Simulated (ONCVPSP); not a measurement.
Scattering properties, ONCV potential for Ca

| Quantity | Value |
| --- | --- |
| Element | Ca |
| Generator | ONCVPSP 4.0.1 |
| Type | optimised norm-conserving Vanderbilt (ONCV) |
| Functional | BLYP |
| Relativity | fully relativistic |
| Frozen core | [Ne] |
| Valence charge | 10 |
| Reference configuration | 3s2 3p6 4s0.5 (charge +1.5) |
| Partial waves | 3s+4s: rc 1.85 bohr, ncon 4, nbas 8, qcut 7.5 1/bohr, 2 projectors; 3p: rc 1.95 bohr, ncon 5, nbas 8, qcut 8 1/bohr, 1 projector; d scattering state at 0.45 Ha: rc 2.15 bohr, ncon 3, nbas 7, qcut 3.9 1/bohr, 2 projectors, debl 2.6 Ha |
| Local potential | polynomial inside 1.55 bohr (lpopt 5, dvloc0 0 Ha) |
| Core correction | none |

Open shells are filled in proportion to 2j + 1.

In the d channel the program set the typed energies aside and used -0.440, 2.160 Ha (j = l + 1/2; the other j can differ).

The phase is arctan(r·R′/R) of the radial function R(r), unwrapped; energies in Ha, scanned from -4 to 5 Ha. A pole is an energy at which the radial function vanishes at the test radius. The pseudo phase is shifted by a multiple of π to meet the all-electron one at the reference energy, and phase errors are pseudo minus all-electron; the curves can meet again beyond the range given. Levels narrower than the energy grid can be missing from the lists of poles.

Task: For each channel, where are the poles, and over which energies does the pseudopotential scatter like the atom?

Result:

| channel | radius (bohr) | reference energy (Ha) | poles, all-electron | poles, pseudo | unbroken range about the reference energy with phases within 0.05 rad | phase error 1 Ha above the reference energy (rad) |
| --- | --- | --- | --- | --- | --- | --- |
| s | 1.88 | -0.44 | -1.77, 4.60 | -1.77, 4.54 | the whole range | -0.000 |
| p3/2 | 1.98 | -1.42 | -1.05, 4.25 | -1.06, 3.85 | below 0.4 | -0.006 |
| p1/2 | 1.98 | -1.43 | -1.08, 4.21 | -1.08, 3.86 | below 0.4 | -0.005 |
| d5/2 | 2.18 | -0.44 | -0.02, 3.50 | -0.03, 3.55 | below 4.8 | -0.002 |
| d3/2 | 2.18 | -0.44 | -0.03, 3.49 | -0.03, 3.55 | below 4.8 | -0.002 |

Phases in the d5/2 channel:

```csv
E (Ha),all-electron,pseudo
-3.98,1.364,1.361
-3.50,1.345,1.342
-3.02,1.319,1.316
-2.54,1.283,1.280
-2.06,1.228,1.224
-1.58,1.126,1.122
-1.10,0.856,0.850
-0.62,-0.491,-0.495
-0.14,-1.484,-1.484
0.34,-1.786,-1.787
0.82,-2.210,-2.211
1.30,-3.578,-3.576
1.78,-4.316,-4.316
2.26,-4.520,-4.520
2.74,-4.617,-4.617
3.22,-4.681,-4.678
3.70,-4.734,-4.727
4.18,-4.789,-4.771
4.66,-4.859,-4.819
```

Time and hardware: the ONCVPSP run behind this took 4.9 s of wall time on one thread (processor not recorded).
